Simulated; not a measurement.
Results of a calculation; reference values are marked as such.
All-electron atom: Th2+ in [Rn] 5f1 6d1 (the NIST ground configuration).

Level of theory: scalar-relativistic Kohn-Sham, r2SCAN, spin-polarised, spherical densities, finite nucleus; open shells are filled with parallel spins first (spin-orbit coupling, left out, can overturn this in heavy ions); meta-GGA in the generalised Kohn-Sham scheme; Fermi nuclear charge, rms radius 5.7848 fm (a radial shooting solver on a logarithmic mesh with Libxc functionals).

Energy parts (hartree):
| part | energy |
|---|---|
| total | -26435.9662 |
| kinetic | 30782.6066 |
| electron-nucleus | -66609.5669 |
| Hartree | 9844.7121 |
| exchange-correlation | -453.7181 |

Orbitals (lengths in bohr, moments of r in powers of bohr; <r^-3> diverges for s and p1/2):
| orbital | occ. | eigenvalue (hartree) | <r^-3> | <r^4> |
|---|---|---|---|---|
| 1s up | 1 | -4044.089 | - | 2.204e-07 |
| 1s down | 1 | -4044.089 | - | 2.204e-07 |
| 2s up | 1 | -751.5033 | - | 0.00003049 |
| 2s down | 1 | -751.5025 | - | 0.00003049 |
| 2p up | 3 | -629.2363 | 43300 | 0.00002718 |
| 2p down | 3 | -629.2358 | 43300 | 0.00002718 |
| 3s up | 1 | -189.1067 | - | 0.001075 |
| 3s down | 1 | -189.1032 | - | 0.001075 |
| 3p up | 3 | -154.8367 | 10440 | 0.001264 |
| 3p down | 3 | -154.8329 | 10440 | 0.001264 |
| 3d up | 5 | -123.9371 | 1179 | 0.0009765 |
| 3d down | 5 | -123.9339 | 1179 | 0.0009765 |
| 4s up | 1 | -48.08313 | - | 0.02202 |
| 4s down | 1 | -48.08087 | - | 0.02202 |
| 4p up | 3 | -36.83501 | 2707 | 0.03026 |
| 4p down | 3 | -36.83340 | 2707 | 0.03026 |
| 4d up | 5 | -25.08221 | 277.7 | 0.03857 |
| 4d down | 5 | -25.08026 | 277.6 | 0.03857 |
| 4f up | 7 | -12.52009 | 61.04 | 0.04702 |
| 4f down | 7 | -12.51651 | 61.04 | 0.04698 |
| 5s up | 1 | -10.86770 | - | 0.4207 |
| 5s down | 1 | -10.85498 | - | 0.4198 |
| 5p up | 3 | -7.45267 | 610.8 | 0.6913 |
| 5p down | 3 | -7.43507 | 612.3 | 0.6896 |
| 5d up | 5 | -3.72768 | 50.39 | 1.499 |
| 5d down | 5 | -3.70425 | 50.58 | 1.493 |
| 5f up | 1 | -0.50020 | 4.047 | 26.41 |
| 5f down | 0 | -0.45726 | 4.246 | 23.00 |
| 6s up | 1 | -2.10101 | - | 10.65 |
| 6s down | 1 | -2.07145 | - | 10.60 |
| 6p up | 3 | -1.28580 | 97.58 | 24.18 |
| 6p down | 3 | -1.24882 | 99.26 | 23.56 |
| 6d up | 1 | -0.51135 | 4.709 | 133.1 |
| 6d down | 0 | -0.44696 | 5.098 | 133.5 |

The highest occupied level is 5f up at -13.611 eV. Summed over all electrons, <r^2> = 62.81 bohr^2, which gives a Langevin (diamagnetic) susceptibility term of -49.7 x 10^-6 cm^3/mol.

Timing: the run behind this took 0.28 s on one thread (processor not recorded).
